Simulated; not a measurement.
Relaxations of different proposals for one formula. HfBr4. Multiplicity 1 throughout.

Level of theory: B3LYP (VWN5)/def2-TZVP with def2 ECPs, restricted.

|  | start | first stationary point | final structure | point group | ΔE (kcal/mol) |
|---|---|---|---|---|---|
| A | square pyramidal with the centre at the apex | first-order saddle (D4h; square planar; against the end: Br–Hf 2.55 against 2.49 Å; sorted bond angles differing by up to 70°) | same bonds, tetrahedral | Td | 0.0 |
| B | tetrahedral | minimum | same bonds, tetrahedral | Td | 0.0 |
| C | trigonal monopyramidal | minimum | same bonds, tetrahedral | Td | 0.0 |
| D | seesaw | minimum | same bonds, tetrahedral | Td | 0.0 |
| E | square planar | first-order saddle (D4h; square planar; against the end: Br–Hf 2.55 against 2.49 Å; sorted bond angles differing by up to 70°) | same bonds, tetrahedral | Td | 0.0 |

A symmetric start tends to keep its symmetry and may stop on a saddle point; such points were followed down their imaginary modes. ΔE is the electronic energy of the final structure above the lowest one found. Bonds are judged by distance (1.2 times the sum of covalent radii, 1.32 for bridging hydrogen, 1.5 where pieces are held stiffly; atoms across a flat four-ring of two O, N, S or halogen bridges, and doubly bridged s-block atoms, are not joined). A few starts can't show that the lowest structure is among them.
Spin–orbit coupling is left out, which matters for heavy atoms.
